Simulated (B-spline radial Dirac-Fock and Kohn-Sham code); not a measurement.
Pa: K-LL lines in intermediate coupling

System: the free protactinium atom, 1s2 2s2 2p6 3s2 3p6 3d10 4s2 4p6 4d10 4f14 5s2 5p6 5d10 5f2 6s2 6p6 6d2 7s1 (not the ground configuration).

The computed values come from a radial B-spline solver: Dirac-Fock ΔSCF + Breit + QED. The two-hole levels come from diagonalising the Coulomb interaction among the jj configurations; intensities are independent-particle Coulomb rates. Kinetic energies are from the vacuum level. No correlation. Open outer shells are spectators and are not coupled to the holes. The rates lack the Breit term, which in heavy atoms raises K-L1L1 and K-L1L2. Labels follow the leading weight; the literature often keeps the label of the LS limit.

```
kinetic energy (eV)  J  leading jj holes (weight)  leading LS term (weight)
            70045.7  0                L1L1 (1.00)                ¹S0 (1.00)
            70847.9  1                L1L2 (1.00)                ³P1 (0.65)
            70901.6  0                L1L2 (1.00)                ³P0 (1.00)
            71554.4  0                L2L2 (1.00)                ³P0 (0.66)
            74413.5  1                L1L3 (1.00)                ¹P1 (0.65)
            74521.2  2                L1L3 (1.00)                ³P2 (1.00)
            75207.1  2                L2L3 (1.00)                ¹D2 (0.67)
            75239.0  1                L2L3 (1.00)                ³P1 (1.00)
            78772.0  0                L3L3 (1.00)                ¹S0 (0.66)
            78836.9  2                L3L3 (1.00)                ³P2 (0.67)
```

The intensity is shared as follows: 75207.1 eV 31.8 %, 70847.9 eV 22.0 %, 70045.7 eV 15.5 %, 74413.5 eV 10.9 %, 78836.9 eV 9.2 %, 70901.6 eV 3.9 %, 74521.2 eV 3.2 %, 71554.4 eV 2.4 %, 78772.0 eV 1.0 %, 75239.0 eV 0.2 %.

The strongest line, by its leading LS label ¹D2, lies at 75207.1 eV. The mean weight of the leading component is 1.00 in jj and 0.80 in LS coupling, so jj labels describe these levels better.
